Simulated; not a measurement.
The numbers below are computed, except where a source is named.
Pu XXV, 70 electrons, occupied as [Xe] 4f14 5d2. Code: a radial shooting solver on a logarithmic mesh with Libxc functionals. Model: Dirac Kohn-Sham, exchange-only B88, spin-unpolarised, spherical densities, finite nucleus; open shells are shared between the two j in proportion to 2j + 1; Fermi nuclear charge, rms radius 5.8948 fm.

Normalised radial functions P(r) = r R(r) (large component), r in bohr:

r           4f5/2
0.0008095  0.0000
0.001227   0.0000
0.001845   0.0000
0.002797   0.0000
0.00424    0.0000
0.006428   0.0001
0.009744   0.0005
0.01465    0.0019
0.02221    0.0080
0.03367    0.0307
0.05104    0.1074
0.07737    0.3237
0.1173     0.7906
0.1764     1.4363
0.2674     1.8205
0.4053     1.4314
0.6144     0.6082
0.9314     0.1075
1.401      0.0054
2.123      0.0000
3.218      0.0000

4f5/2: eigenvalue -990.32 eV, 0 radial nodes, <r> = 0.332 bohr, 90 % of the charge inside 0.510 bohr.

Timing: the run behind this took 0.15 s of wall time on one thread (processor not recorded).
